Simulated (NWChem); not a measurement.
System: GaNH₄OF₂; SMILES of its parts N.[OH][Ga]([F])[F]

Parts of the log:

```
             Northwest Computational Chemistry Package (NWChem) 7.3.0
             --------------------------------------------------------

 C1  symmetry detected

                             Geometry "geometry" -> ""
                             -------------------------

 Output coordinates in angstroms (scale by  1.889725989 to convert to a.u.)

  No.       Tag          Charge          X              Y              Z
 ---- ---------------- ---------- -------------- -------------- --------------
    1 Ga                  31.0000     0.01476357    -0.05836448    -0.18909776
    2 F                    9.0000    -1.46901195    -1.04040446    -0.30668238
    3 F                    9.0000     1.50475652    -1.03265221    -0.08602967
    4 O                    8.0000     0.06689319     1.59174694    -0.93297923
    5 H                    1.0000     0.19913938     1.56328672    -1.89677761
    6 N                    7.0000    -0.14332648     0.58251693     1.77611006
    7 H                    1.0000     0.65105413     0.24034973     2.33367898
    8 H                    1.0000    -1.01673263     0.23944858     2.19862534
    9 H                    1.0000    -0.14469292     1.61212987     1.79197573

 Effective nuclear repulsion energy (a.u.)     423.5678960800

                                 NWChem DFT Module
                                 -----------------

 Summary of "ao basis" -> "ao basis" (spherical)
 ------------------------------------------------------------------------------
       Tag                 Description            Shells   Functions and Types
 ---------------- ------------------------------  ------  ---------------------
 Ga                         def2-svp                12       32   5s4p3d
 F                          def2-svp                 6       14   3s2p1d
 O                          def2-svp                 6       14   3s2p1d
 H                          def2-svp                 3        5   2s1p
 N                          def2-svp                 6       14   3s2p1d

            General Information
            -------------------
          SCF calculation type: DFT
          Wavefunction type:  closed shell.
          No. of atoms     :     9
          No. of electrons :    68
           Alpha electrons :    34
            Beta electrons :    34
          Charge           :     0
          Spin multiplicity:     1
          Use of symmetry is: off; symmetry adaption is: off
          Maximum number of iterations: 150
          AO basis - number of functions:   108
                     number of shells:    48
          Convergence on energy requested:  1.00D-06
          Convergence on density requested:  1.00D-05
          Convergence on gradient requested:  5.00D-04

              XC Information
              --------------
                      r^2SCAN Method XC Functional
               r^2SCAN metaGGA Exchange Functional  1.000
                     r^2SCAN Correlation Potential  1.000

             Grid Information
             ----------------
          Grid used for XC integration:  xcoarse
          Radial quadrature: Mura-Knowles
          Angular quadrature: Lebedev.
          Tag              B.-S. Rad. Rad. Pts. Rad. Cut. Ang. Pts.
          ---              ---------- --------- --------- ---------
          Ga                  1.30       75           8.0       194
          F                   0.50       21           9.0       194
          O                   0.60       21           9.0       194
          H                   0.35       21          11.0       194
          N                   0.65       21          10.0       194
          Grid pruning is: on
          Number of quadrature shells:   243
          Spatial weights used:  Erf1

      Superposition of Atomic Density Guess
      -------------------------------------

 Sum of atomic energies:       -2252.49333528

      Non-variational initial energy
      ------------------------------

 Total energy =   -2253.301320
 1-e energy   =   -3986.061523
 2-e energy   =    1309.192308
 HOMO         =      -0.455808
 LUMO         =      -0.041055

     ---------------------------------------------
      Total Density - Mulliken Population Analysis
     ---------------------------------------------

    Atom       Charge   Shell Charges
 -----------   ------   -------------------------------------------------------
    1 Ga  31    29.39   2.00  2.00  2.00  0.59  0.05  6.00  5.98  0.44  0.19  8.13  1.83  0.20
    2 F    9     9.72   1.99  1.15  0.81  3.55  2.21  0.00
    3 F    9     9.72   1.99  1.15  0.81  3.55  2.21  0.00
    4 O    8     8.90   1.99  1.11  0.67  3.09  2.04  0.00
    5 H    1     0.65   0.53  0.07  0.06
    6 N    7     7.40   1.99  0.99  0.41  2.42  1.57  0.01
    7 H    1     0.74   0.58  0.12  0.04
    8 H    1     0.74   0.58  0.12  0.04
    9 H    1     0.74   0.58  0.12  0.04

   convergence    iter        energy       DeltaE   RMS-Dens  Diis-err
 ---------------- ----- ----------------- --------- --------- ---------
 d= 0,ls=0.0,diis     1  -2256.2469519484 -2.68D+03  2.03D-02  1.46D+00
 d= 0,ls=0.0,diis     2  -2255.9515960902  2.95D-01  1.23D-02  5.04D+00
 d= 0,ls=0.0,diis     3  -2256.4081880068 -4.57D-01  1.17D-03  4.65D-02
 d= 0,ls=0.0,diis     4  -2256.4100391578 -1.85D-03  5.21D-04  1.71D-02
 d= 0,ls=0.0,diis     5  -2256.4109504790 -9.11D-04  1.88D-04  6.70D-04
  Resetting Diis
 d= 0,ls=0.0,diis     6  -2256.4109950401 -4.46D-05  7.16D-05  2.28D-04
 d= 0,ls=0.0,diis     7  -2256.4110154554 -2.04D-05  1.31D-05  9.27D-07
 d= 0,ls=0.0,diis     8  -2256.4110153128  1.43D-07  8.42D-06  2.58D-06

         Total DFT energy =    -2256.411015312825
      One electron energy =    -3990.157864578329
           Coulomb energy =     1423.149528374365
    Exchange-Corr. energy =     -112.970575188876
 Nuclear repulsion energy =      423.567896080014

 Numeric. integr. density =       67.999921746319

                       DFT Final Molecular Orbital Analysis
                       ------------------------------------

 Vector   32  Occ=2.000000D+00  E=-2.945497D-01
              MO Center= -2.4D-02, -9.8D-01, -2.1D-01, r^2= 2.8D+00
   Bfn.  Coefficient  Atom+Function         Bfn.  Coefficient  Atom+Function
  ----- ------------  ---------------      ----- ------------  ---------------
    36      0.360783  2 F  px                50      0.355581  3 F  px
    37     -0.301510  2 F  py                51      0.290539  3 F  py
    39     -0.250408  2 F  px                53     -0.246692  3 F  px
    40      0.221243  2 F  py                54     -0.213766  3 F  py
    18      0.096178  1 Ga d -2              15     -0.084780  1 Ga px

 Vector   33  Occ=2.000000D+00  E=-2.787973D-01
              MO Center=  5.8D-02,  7.4D-01, -6.6D-01, r^2= 3.0D+00
   Bfn.  Coefficient  Atom+Function         Bfn.  Coefficient  Atom+Function
  ----- ------------  ---------------      ----- ------------  ---------------
    65      0.481482  4 O  py                68      0.347634  4 O  py
    51     -0.208580  3 F  py                37     -0.200345  2 F  py
    52      0.176382  3 F  pz                38      0.173487  2 F  pz
    54      0.141346  3 F  py                40      0.135251  2 F  py
     4     -0.128050  1 Ga s                 55     -0.125639  3 F  pz

 Vector   34  Occ=2.000000D+00  E=-2.498345D-01
              MO Center=  6.3D-02,  1.4D+00, -8.9D-01, r^2= 1.2D+00
   Bfn.  Coefficient  Atom+Function         Bfn.  Coefficient  Atom+Function
  ----- ------------  ---------------      ----- ------------  ---------------
    64      0.596716  4 O  px                67      0.454954  4 O  px
    37     -0.111096  2 F  py                51      0.110580  3 F  py
    15      0.095898  1 Ga px                18     -0.093291  1 Ga d -2
    40      0.082047  2 F  py                54     -0.082229  3 F  py
    66      0.080305  4 O  pz                69      0.061118  4 O  pz

 Vector   35  Occ=0.000000D+00  E=-1.926195D-02
              MO Center= -9.0D-03,  2.2D-01,  1.8D-01, r^2= 5.4D+00
   Bfn.  Coefficient  Atom+Function         Bfn.  Coefficient  Atom+Function
  ----- ------------  ---------------      ----- ------------  ---------------
    82      0.745518  6 N  s                  5     -0.651048  1 Ga s
     4     -0.396564  1 Ga s                 63      0.328196  4 O  s
    95     -0.323347  7 H  s                100     -0.322218  8 H  s
   105     -0.316652  9 H  s                  3      0.269449  1 Ga s
    81      0.249794  6 N  s                 65     -0.189214  4 O  py

 Vector   36  Occ=0.000000D+00  E= 2.224053D-02
              MO Center= -6.4D-02,  3.3D-01,  8.5D-01, r^2= 6.1D+00
   Bfn.  Coefficient  Atom+Function         Bfn.  Coefficient  Atom+Function
  ----- ------------  ---------------      ----- ------------  ---------------
    82      0.964400  6 N  s                 95     -0.510717  7 H  s
   100     -0.505747  8 H  s                105     -0.460350  9 H  s
    17     -0.370213  1 Ga pz                 4      0.341206  1 Ga s
    81      0.254225  6 N  s                  5      0.247123  1 Ga s
    88      0.202223  6 N  pz                 3     -0.163287  1 Ga s

 Vector   37  Occ=0.000000D+00  E= 8.664497D-02
              MO Center= -1.6D-01,  2.2D-01,  2.3D+00, r^2= 2.9D+00
   Bfn.  Coefficient  Atom+Function         Bfn.  Coefficient  Atom+Function
  ----- ------------  ---------------      ----- ------------  ---------------
    95      1.188921  7 H  s                100     -1.159876  8 H  s
    86     -0.729907  6 N  px                83      0.414881  6 N  px
    94      0.259520  7 H  s                 99     -0.252613  8 H  s
    15     -0.089806  1 Ga px                12     -0.087858  1 Ga px
    88     -0.063694  6 N  pz                28     -0.062640  1 Ga d -2

     ---------------------------------------------
      Total Density - Mulliken Population Analysis
     ---------------------------------------------

    Atom       Charge   Shell Charges
 -----------   ------   -------------------------------------------------------
    1 Ga  31    30.17   2.00  2.00  1.99  0.77 -0.05  6.00  5.98  0.79  0.35  8.08  1.83  0.42
    2 F    9     9.43   1.99  1.12  0.82  3.32  2.17  0.00
    3 F    9     9.43   1.99  1.12  0.82  3.32  2.17  0.00
    4 O    8     8.49   1.99  1.08  0.69  2.83  1.90  0.01
    5 H    1     0.80   0.67  0.06  0.07
    6 N    7     7.25   1.99  1.00  0.41  2.44  1.39  0.01
    7 H    1     0.81   0.69  0.08  0.05
    8 H    1     0.81   0.69  0.08  0.05
    9 H    1     0.81   0.68  0.08  0.05

     -------------------------------------------
      Total Density - Lowdin Population Analysis
     -------------------------------------------

    Atom       Charge   Shell Charges
 -----------   ------   -------------------------------------------------------
    1 Ga  31    30.83   2.00  2.00  1.92  0.56  0.18  5.99  5.83  0.99  0.54  7.83  2.04  0.96
    2 F    9     9.24   1.98  1.02  0.77  3.20  2.27  0.00
    3 F    9     9.24   1.98  1.02  0.77  3.20  2.27  0.00
    4 O    8     8.23   1.97  0.89  0.61  2.67  2.07  0.01
    5 H    1     0.91   0.55  0.17  0.18
    6 N    7     6.91   1.97  0.69  0.40  2.20  1.62  0.03
    7 H    1     0.88   0.58  0.19  0.12
    8 H    1     0.88   0.58  0.19  0.12
    9 H    1     0.88   0.58  0.18  0.12

     Multipole analysis of the density
     ---------------------------------

     L   x y z        total         alpha         beta         nuclear
     -   - - -        -----         -----         ----         -------
     0   0 0 0     -0.000000    -34.000000    -34.000000     68.000000

     1   1 0 0     -0.095897     -0.047948     -0.047948     -0.000000
     1   0 1 0      1.099034      0.549517      0.549517      0.000000
     1   0 0 1      1.616886      0.808443      0.808443      0.000000

     2   2 0 0    -32.564774    -90.391177    -90.391177    148.217580
     2   1 1 0     -0.007753     -0.007511     -0.007511      0.007269
     2   1 0 1     -1.436750      0.765838      0.765838     -2.968426
     2   0 2 0    -31.409706   -100.066582   -100.066582    168.723458
     2   0 1 1      1.474373      0.047689      0.047689      1.378996
     2   0 0 2    -16.215467    -94.092030    -94.092030    171.968592

            General Information
            -------------------
          SCF calculation type: DFT
          Wavefunction type:  closed shell.
          No. of atoms     :     9
          No. of electrons :    68
           Alpha electrons :    34
            Beta electrons :    34
          Charge           :     0
          Spin multiplicity:     1
          Use of symmetry is: off; symmetry adaption is: off
          Maximum number of iterations: 150
          AO basis - number of functions:   108
                     number of shells:    48
          Convergence on energy requested:  1.00D-06
          Convergence on density requested:  1.00D-05
          Convergence on gradient requested:  5.00D-04

              XC Information
              --------------
                      r^2SCAN Method XC Functional
               r^2SCAN metaGGA Exchange Functional  1.000
                     r^2SCAN Correlation Potential  1.000

             Grid Information
             ----------------
          Grid used for XC integration:  xcoarse
          Radial quadrature: Mura-Knowles
          Angular quadrature: Lebedev.
          Tag              B.-S. Rad. Rad. Pts. Rad. Cut. Ang. Pts.
          ---              ---------- --------- --------- ---------
          Ga                  1.30       75           8.0       194
          F                   0.50       21           9.0       194
          O                   0.60       21           9.0       194
          H                   0.35       21          11.0       194
          N                   0.65       21          10.0       194
          Grid pruning is: on
          Number of quadrature shells:   243
          Spatial weights used:  Erf1

          Convergence Information
          -----------------------
          Convergence aids based upon iterative change in
          total energy or number of iterations.
          Levelshifting, if invoked, occurs when the
          HOMO/LUMO gap drops below (HL_TOL):  1.00D-02
          DIIS, if invoked, will attempt to extrapolate
          using up to (NFOCK): 10 stored Fock matrices.

                    Damping( 0%)  Levelshifting(0.5)       DIIS
                  --------------- ------------------- ---------------
          dE  on:    start            ASAP                start
          dE off:    2 iters        150 iters           150 iters

                            NWChem DFT Gradient Module
                            --------------------------

  charge          =   0.00
  wavefunction    = closed shell

                         DFT ENERGY GRADIENTS

    atom               coordinates                        gradient
                 x          y          z           x          y          z
   1 Ga      0.027899  -0.110293  -0.357343    0.000427  -0.001278  -0.003136
   2 F      -2.776030  -1.966079  -0.579546   -0.004097  -0.002596  -0.000307
   3 F       2.843577  -1.951430  -0.162573    0.003988  -0.002535   0.000335
   4 O       0.126410   3.007966  -1.763075   -0.000647   0.005392   0.003590
   5 H       0.376319   2.954184  -3.584390    0.000683  -0.000712  -0.004827
   6 N      -0.270848   1.100797   3.356361   -0.000381   0.001452   0.002476
   7 H       1.230314   0.454195   4.410014    0.002505  -0.001286   0.001273
   8 H      -1.921346   0.452492   4.154799   -0.002500  -0.001217   0.000895
   9 H      -0.273430   3.046484   3.386343    0.000023   0.002780  -0.000300
```

Level: r2SCAN/def2-SVP. The geometry was optimised at PBE-D3(BJ)/def2-SVP.

### Question
Write an input that gives this output.

### Answer
This is not unique; one that fits is the input that was run:
```
start job
memory heap 200 mb stack 900 mb global 1100 mb
geometry units angstroms noautoz
  Ga    -0.011561     0.059656    -0.184499
  F      0.408970    -1.490646    -0.958796
  F      1.287031     1.277809    -0.282991
  O     -1.741021     0.590625    -0.107137
  H     -2.056243     0.961493    -0.949929
  N      0.147785    -0.488754     1.808393
  H      0.879972     0.061172     2.277952
  H      0.380083    -1.487931     1.890468
  H     -0.753268    -0.314270     2.275314
end
basis spherical
  * library def2-svp
end
dft
  xc r2scan
  grid xcoarse
  iterations 150
  mulliken
end
task dft gradient
```
